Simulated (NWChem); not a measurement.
Molecule: Al$_{2}$H$_{2}$F$_{4}$; SMILES of its parts [F][AlH][F].[F][AlH][F]

```xyz
8

Al     0.0000     1.2783     0.0000
Al     0.0000    -1.2783     0.0000
H      0.0000     0.0000     1.1739
F      1.4439     2.0686     0.0000
F     -1.4439     2.0686     0.0000
H      0.0000     0.0000    -1.1739
F      1.4439    -2.0686     0.0000
F     -1.4439    -2.0686     0.0000
```
Atoms are numbered in this order, from 1.

Program: NWChem. Pople sets run with spherical d functions. Geometry: optimised at B3LYP/6-31G* (spherical d). Atomic charges in e: unrestrained fits to the electrostatic potential beside Mulliken populations; buried atoms are poorly determined by the fit.

For level Hartree-Fock/6-31G*:

| Property | Result |
|---|---|
| ESP Al1 | 1.22 |
| Mulliken Al1 | 1.41 |
| ESP Al2 | 1.22 |
| Mulliken Al2 | 1.41 |
| Mulliken F4 | -0.58 |
| Mulliken F5 | -0.58 |
| Mulliken F7 | -0.58 |

Task: What are these values for level B3LYP/def2-SVP?

Result: The ESP Al1 comes out as 1.07 and the Mulliken Al1 is 0.96. The ESP Al2 is 1.07. The Mulliken Al2 is 0.96. The Mulliken F4 comes out as -0.37 and the Mulliken F5 is -0.37. The Mulliken F7 is -0.37.
